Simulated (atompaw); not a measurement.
**Be: PAW (atompaw) pseudisation with LDA (PW92), scalar-relativistic reference atom.**

Input for atompaw 4.2.0.5:

```
Be 4
LDA-PW scalarrelativistic loggrid 1500 logderivrange -10 5 376
2 2 0 0 0 0
2 1 0
0 0 0
v
v
v
1
3.00 2.30 2.35 1.55
n
y
0.75
n
modrrkj vanderbiltortho besselshape
2 -0.5 troulliermartins
0.40
0.75
3.00
3.00
PWSCFOUT
UPFDX 0.0125d0 UPFXMIN -7.d0 UPFZMESH 4.d0
END
```

Command:

```bash
atompaw < Be.input > Be.log
```

Output (summary file):

```
Completed calculations for Be (AE)

 Exchange-correlation type: LDA, Perdew-Wang correlation

 Radial integration grid is logarithmic
 r0 =   1.7861479E-03 h =   7.1445917E-03   n =      1500 rmax =   8.0000000E+01

 Scalar relativistic calculation

 AEatom converged in  20 iterations
   nz     =   4.00
   delta  =       7.770526281868E-17

 All Electron Orbital energies:
  n  l      occupancy      energy
  1  0      2.0000000E+00 -7.7134381E+00
  2  0      2.0000000E+00 -4.1160694E-01
  2  1      0.0000000E+00 -1.5434880E-01

 Total energy
   Total                    :      -28.89860262907553

 ---
 Completed calculations for Be (SC)

 Exchange-correlation type: LDA, Perdew-Wang correlation

 Radial integration grid is logarithmic
 r0 =   1.7861479E-03 h =   7.1445917E-03   n =      1500 rmax =   8.0000000E+01

 Scalar relativistic calculation

 SCatom converged in   1 iterations
   nz     =   4.00
   delta  =       1.589678009569E-18

 Valence Electron Orbital energies:
  n  l      occupancy      energy
   1  0      2.0000000E+00 -7.7134381E+00
   2  0      2.0000000E+00 -4.1160694E-01
   2  1      0.0000000E+00 -1.5434880E-01

 Total energy
   Total                    :      -28.89860262905019
   Valence                  :      -28.89860262905022

 PAW parameters:
       lmax =            1
         rc =    3.0104459872666647
        irc =         1041
   rc_shape =    2.3107191575875432
    rc_vloc =    2.3608198819228385
    rc_core =    1.5592954950984972
   Vloc: Norm-conserving Troullier-Martins with l= 2;e=  -5.0000E-01
   Projector type: modified RKKJ projectors + Vanderbilt ortho.
   Bessel compensation charge shape zeroed at   2.3107E+00

 Number of basis functions     4
 No.   n  nodes  l      Energy         Cp coeff         Occ
  1    1    0    0   -0.7713438E+01  0.5708943E+01  0.2000000E+01
  2    2    1    0   -0.4116069E+00  0.4246588E+03  0.2000000E+01
  3    2    0    1   -0.1543488E+00  0.2399354E+02  0.0000000E+00
  4  999    1    1    0.7500000E+00  0.6766117E+00  0.0000000E+00

 Eigenvalues of overlap operator (in the basis of projectors):
    1        4.27198705E-01
    2        5.33860041E-01
    3        3.05476714E+01
    4        2.09104444E+08

 Orbital leakage outside PAW augmentation regions
   orb  is_core?  %out_of_sphere
   1 0    F           0.00
   2 0    F          31.20
   2 1    F          46.75

 Summary of PAW energies
   Total valence energy     :    -28.89860340523578
   Smooth energy            :     15.42575292737301
   One center               :    -44.32435633260879
   Smooth kinetic           :     21.39088838678877
   Vloc energy              :     -3.98544247554804
   Smooth exch-corr         :     -4.36408748002210
   One-center xc            :     -0.66523718293266
```

The run took about 0.7 s on one core of a shared server CPU.
